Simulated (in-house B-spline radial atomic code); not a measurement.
Inner levels of actinium as electrons are removed. A shift is the extra binding of the orbital against the neutral atom ([Rn] 6d1 7s2). Computed with an all-electron radial atomic-structure program (B-spline basis): non-relativistic Hartree-Fock, average of the configuration, point nuclei.

This level leaves out relativity, spin-orbit splitting included, which matters for heavy ions.

```
  ion      configuration  shift of 1s (eV)  shift of 2s (eV)  shift of 3p (eV)  radius of 1s (bohr)  radius of 2s (bohr)  radius of 3p (bohr)  Σ<r²> (bohr²)  change of density at nucleus (bohr⁻³)
Ac52+           [Kr] 4d1           2741.38              2725           2605.14             0.016995               0.0711              0.16516         1.6756                                 739.08
Ac53+  [Ar] 3d10 4s2 4p6           2843.48           2823.85           2693.66             0.016995             0.071088              0.16495         1.5475                                 826.32
Ac54+  [Ar] 3d10 4s2 4p5           2947.48           2919.29           2778.76             0.016995             0.071073              0.16496         1.4133                                  918.9
Ac55+  [Ar] 3d10 4s2 4p4           3052.46           3015.53           2864.47             0.016994             0.071059               0.1648         1.2813                                1012.73
Ac56+  [Ar] 3d10 4s2 4p3           3158.42           3112.57           2950.79             0.016994             0.071044              0.16464         1.1513                                1107.82
Ac57+  [Ar] 3d10 4s2 4p2           3265.36           3210.41           3037.71             0.016993             0.071028              0.16447         1.0235                                1204.17
Ac58+  [Ar] 3d10 4s2 4p1           3373.28           3309.04           3125.23             0.016993             0.071013              0.16431        0.89763                                 1301.8
Ac59+      [Ar] 3d10 4s2           3482.19           3408.46           3213.34             0.016992             0.070997              0.16414        0.77379                                1400.69
Ac60+      [Ar] 3d10 4s1           3587.13           3504.52           3300.79             0.016992             0.070993              0.16398        0.64837                                -669.35
Ac61+          [Ar] 3d10           3692.93           3601.28           3388.79             0.016992             0.070987              0.16382        0.52476                               -2779.51
Ac62+           [Ar] 3d9           3898.59           3795.32           3533.71             0.016992             0.070934              0.16306        0.49647                               -2589.62
Ac63+           [Ar] 3d8           4106.55           3991.23           3679.81             0.016992              0.07088              0.16231        0.46884                                -2396.8
Ac64+           [Ar] 3d7           4316.81           4189.01            3827.1             0.016992             0.070825              0.16156        0.44185                               -2201.08
Ac65+           [Ar] 3d6           4529.37           4388.65           3975.58             0.016992             0.070769              0.16082        0.41549                               -2002.43
Ac66+           [Ar] 3d5           4744.23           4590.14           4125.23             0.016992             0.070712              0.16009        0.38974                               -1800.87
Ac67+           [Ar] 3d4            4961.4           4793.48           4276.06             0.016992             0.070653              0.15936        0.36458                               -1596.37
Ac68+           [Ar] 3d3           5180.86           4998.65           4428.08             0.016992             0.070594              0.15863        0.33999                               -1388.94
Ac69+           [Ar] 3d2           5402.62           5205.65           4581.27             0.016992             0.070533              0.15791        0.31595                                -1178.6
Ac70+           [Ar] 3d1           5626.68           5414.48           4735.63             0.016992             0.070472               0.1572        0.29246                                 -965.3
Ac71+       [Ne] 3s2 3p6           5853.03           5625.12           4891.17             0.016992             0.070409              0.15649        0.26948                                -749.05
Ac72+       [Ne] 3s2 3p5           6076.78           5815.45           5039.49              0.01699             0.070349              0.15586        0.23979                                -520.26
Ac73+       [Ne] 3s2 3p4           6302.29           6006.99           5188.64             0.016989             0.070287              0.15527        0.21054                                -288.99
Ac74+       [Ne] 3s2 3p3           6529.53           6199.75           5338.64             0.016987             0.070226              0.15469        0.18172                                -55.301
Ac75+       [Ne] 3s2 3p2           6758.52           6393.72           5489.49             0.016985             0.070163              0.15411        0.15333                                 180.84
```

Time and hardware: 25 timed runs behind this took 0.02 to 0.12 s of wall time each (median 0.05 s), on one thread (processor not recorded).
